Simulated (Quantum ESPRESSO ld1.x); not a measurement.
Te49+, configuration [He] 2s1 (the NIST ground configuration). Method: non-relativistic Kohn-Sham, LDA (Slater exchange, VWN5 correlation), spin-polarised, spherical densities, point nucleus; open shells are filled with parallel spins first; relativity is left out, which matters for an element this heavy; computed with ld1.x of Quantum ESPRESSO 7.5.

Normalised radial functions P(r) = r R(r), r in bohr:

```
   r/bohr * 2s down, o 3s up, + 3s down (the largest magnitude, 3.1, reaches the edge; | marks zero, & curves that meet)
 0.002047                             | & *
 0.002541                             |  & *
 0.003153                             |  &  *
 0.003914                             |   &  *
 0.004857                             |    &  *
 0.006029                             |    &    *
 0.007482                             |     &    *
 0.009286                             |      &    *
  0.01152                             |      &     *
   0.0143                             |      &      *
  0.01775                             |      &      *
  0.02203                             |     &     *
  0.02734                             |   &    *
  0.03394                             |&  *
  0.04212                          *& |
  0.05227                   *  &      |
  0.06488           *       &         |
  0.08052     *           &           |
  0.09914  *               &          |
    0.123   *                    &    |
   0.1527         *                   |   &
   0.1895                *            |            &
   0.2352                      *      |                  &
   0.2919                          *  |                  &
   0.3623                            *|            &
   0.4497                             *      &
   0.5581                             * &
   0.6926                             *&
   0.8596                             &
```

2s down (empty): eigenvalue -8483.1 eV, 1 radial node at r = 0.0389 bohr, <r> = 0.118 bohr, 90 % of the charge inside 0.180 bohr. 3s up (empty): eigenvalue -3741.0 eV, 2 radial nodes at r = 0.0371, 0.140 bohr, <r> = 0.268 bohr, 90 % of the charge inside 0.386 bohr. 3s down (empty): eigenvalue -3719.4 eV, 2 radial nodes at r = 0.0371, 0.140 bohr, <r> = 0.269 bohr, 90 % of the charge inside 0.388 bohr.

The calculation behind this took 0.59 s of wall time on one thread (processor not recorded).
